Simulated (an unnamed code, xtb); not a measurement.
**Two isomers of C2H8GeO3Si**

Structure X: `C[O][Ge@@H]1[CH2]O[SiH2][O]1`, a singlet. Structure Y: `[SiH3][O][GeH]1[O]CC[O]1`, a singlet. Both are isolated molecules in the gas phase, relaxed with PBE0-D3(BJ)/def2-SVP; the shapes shown needn't be the lowest conformers.

X (Å):

```yaml
atoms:
  - { symbol: C, position_ang: [-0.2113, 3.0332, 1.0057] }
  - { symbol: C, position_ang: [1.5472, -0.7992, -0.1430] }
  - { symbol: Ge, position_ang: [0.1216, 0.3013, 0.6642] }
  - { symbol: O, position_ang: [0.6430, 1.9906, 0.6170] }
  - { symbol: O, position_ang: [1.0395, -1.3196, -1.3486] }
  - { symbol: O, position_ang: [-1.1012, 0.0051, -0.6191] }
  - { symbol: Si, position_ang: [-0.4895, -0.8787, -1.8892] }
  - { symbol: H, position_ang: [-1.0183, 3.2009, 0.2700] }
  - { symbol: H, position_ang: [-0.6819, 2.8516, 1.9913] }
  - { symbol: H, position_ang: [0.3792, 3.9594, 1.0822] }
  - { symbol: H, position_ang: [-0.5254, 0.0121, 2.0279] }
  - { symbol: H, position_ang: [1.8633, -1.6192, 0.5233] }
  - { symbol: H, position_ang: [2.4241, -0.1554, -0.3290] }
  - { symbol: H, position_ang: [-0.3891, -0.0581, -3.1273] }
  - { symbol: H, position_ang: [-1.2981, -2.1013, -2.1433] }
```

Y (Å):

```xyz
15

C     1.8962    0.8471    0.1578
C     1.2603    0.4943   -1.1912
Ge    1.4015   -1.7098    0.1682
O    -0.1533   -2.3916    0.6077
O     1.6211   -0.1925    1.0779
O     1.4135   -0.8954   -1.4144
Si   -1.6005   -1.6983    1.0689
H    -2.6821   -2.6826    0.7845
H    -1.8581   -0.4447    0.2947
H    -1.5882   -1.3751    2.5253
H     2.4464   -2.8073    0.2979
H     2.9902    0.9695    0.0428
H     1.4896    1.7928    0.5504
H     0.1859    0.7610   -1.1876
H     1.7440    1.0460   -2.0128
```

Runs give these differences E(Y) − E(X): GFN2-xTB +0.344 eV; HF/STO-3G −0.265 eV (at GFN2-xTB geometries); r2SCAN-D4/def2-SVP +0.425 eV (at GFN2-xTB geometries).

Problem. Which of the two would you expect CCSD(T)/def2-SVP + ΔMP2/def2-TZVPP electronic energies to favour?

Solution. Structure X; the calculation gives E(Y) − E(X) = +0.505 eV.

Level by level:

| level | geometry | E(Y) − E(X) (eV) | departure from the last row (eV) | job, with rough time for the two |
| --- | --- | --- | --- | --- |
| GFN2-xTB | GFN2-xTB | +0.344 | −0.161 | optimisation |
| HF/STO-3G | GFN2-xTB | −0.265 | −0.770 | single point, 0.64 s |
| r2SCAN-D4/def2-SVP | GFN2-xTB | +0.425 | −0.080 | single point, 5.5 s |
| PBE0-D3(BJ)/def2-SVP | PBE0-D3(BJ)/def2-SVP | +0.435 | −0.070 | optimisation, 1.9 min |
| HF/def2-SVP | PBE0-D3(BJ)/def2-SVP | +0.355 | −0.151 | part of the CCSD(T) run |
| MP2/def2-SVP | PBE0-D3(BJ)/def2-SVP | +0.340 | −0.166 | part of the CCSD(T) run |
| CCSD(T)/def2-SVP | PBE0-D3(BJ)/def2-SVP | +0.311 | −0.195 | single point |
| CCSD(T)/def2-SVP + ΔMP2/def2-TZVPP | PBE0-D3(BJ)/def2-SVP | +0.505 |  | single point, 2.6 min |

As drawn, Y has 1 Ge–O, 1 C–C, 1 Si–H in place of 1 C–Ge, 1 O–Si, 1 C–H.

HF/STO-3G puts the two in the other order. The largest departure from CCSD(T)/def2-SVP + ΔMP2/def2-TZVPP is that of HF/STO-3G, 0.770 eV. The last row adds to CCSD(T) the change of the MP2 difference between the two basis sets, here +0.195 eV, a large step that makes the value less sure.

With thermal terms from frequencies at re-optimised GFN2-xTB minima (ideal gas, soft modes damped towards free rotors, one conformer each, 298.15 K, 1 atm): the zero-point term adds −0.035 eV; ΔH is +0.464 and ΔG +0.471 eV.

The correlated steps freeze 19 core orbitals; the filled d shell of Ge is correlated, in a basis made for valence electrons. Mirror images aren't counted in ΔG. Programs: unnamed code, xtb 6.7.1; the last row on 4 threads of Arm Neoverse V1 on a shared host.
